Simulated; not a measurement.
S2+, configuration [He] 2s2 2p4 3s2 3p2 4f2 (not the ground configuration).

All-electron calculation, Dirac Kohn-Sham, HCTH/407, spin-unpolarised, spherical densities, point nucleus; open shells fill j = l - 1/2 first. Program: a radial shooting solver on a logarithmic mesh with Libxc functionals.

Energy parts (Ry):
| part | energy |
|---|---|
| total | -764.70476 |
| kinetic | 768.21758 |
| electron-nucleus | -1756.52318 |
| Hartree | 267.91765 |
| exchange-correlation | -44.31680 |

Orbitals (lengths in bohr, moments of r in powers of bohr; r(90%) holds 90 % of the orbital's charge):
orbital,occ.,eigenvalue (Ry),<r^2>,<1/r>,r(90%)
1s1/2,2,-186.0412,0.01261,15.66,0.173
2s1/2,2,-22.53055,0.2455,3.232,0.708
2p1/2,2,-18.87804,0.2067,3.154,0.673
2p3/2,2,-18.77098,0.2085,3.134,0.675
3s1/2,2,-4.68943,2.037,1.046,1.96
3p1/2,2,-3.72825,2.252,0.9739,2.09
4f5/2,2,-0.54694,25.45,0.2462,7.11

The highest occupied level is 4f5/2 at -7.442 eV. Summed over all electrons, <r^2> = 60.83 bohr^2, which gives a Langevin (diamagnetic) susceptibility term of -48.2 x 10^-6 cm^3/mol. The density falls to 0.001 e/bohr^3 at r = 5.40 bohr.

Empty levels of this run are not shown, since the potential may be unsettled where no density lies.

Run time: the run behind this needed 0.13 s (wall time) on one thread (processor not recorded).
